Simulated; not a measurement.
Cl4F2In2, singlet, at a GFN2-xTB geometry (such geometries of metal compounds can be far from the true shape) (core potentials on In); the program with CAM-B3LYP/def2-SV(P).

Here is a job for the program.
Input:
```yaml
crystal:
  periodic: [false, false, false]
  atoms:
    - {symbol: In, position_ang: [1.75831238, -0.00995828, -0.01156671]}
    - {symbol: In, position_ang: [-1.75831238, 0.00995828, 0.01156671]}
    - {symbol: F, position_ang: [0.00783314, 1.39007443, -0.00602062]}
    - {symbol: Cl, position_ang: [2.46167576, -0.00458415, 2.14435383]}
    - {symbol: Cl, position_ang: [2.43314645, -0.02313790, -2.17655345]}
    - {symbol: F, position_ang: [-0.00783314, -1.39007443, 0.00602062]}
    - {symbol: Cl, position_ang: [-2.43314645, 0.02313790, 2.17655345]}
    - {symbol: Cl, position_ang: [-2.46167576, 0.00458415, -2.14435383]}
basis:
  gaussian:
    orbitals: def2-SV_P_.json
hamiltonian:
  xc: cam_b3lyp
```
The basis file holds def2-SV(P) in the JSON format of the Basis Set Exchange.

### Question
Predict the main parts of the log of this run.

### Answer

```
Functional definition: CAM-B3LYP
1562 factors; integrals over basis functions are off by at most 3.3e-4 eV
452 factors; integrals over basis functions are off by at most 6.1e-6 eV
mean field evaluation 1: about -65853.3612 eV, gradient 5.4e1 eV
mean field evaluation 2: about -65848.9210 eV, gradient 8.0e1 eV
mean field evaluation 4: about -65858.9828 eV, gradient 1.8e0 eV
mean field evaluation 8: about -65859.0847 eV, gradient 1.5e-1 eV
mean field evaluation 16: about -65859.0847 eV, gradient 6.5e-5 eV
mean field -65859.08474068 eV, -2420.2767233292 hartree, gradient 6.4e-5 eV, S^2 0.000000; 0 other end points of the search recorded, 0 dependent functions left out
reference -65859.08490286 eV, -2420.2767292891 hartree; 64, 64 occupied and 88, 88 virtual orbitals, 1562 factors
Total energy: -65859.08490286 eV, -2420.2767292891 hartree
```
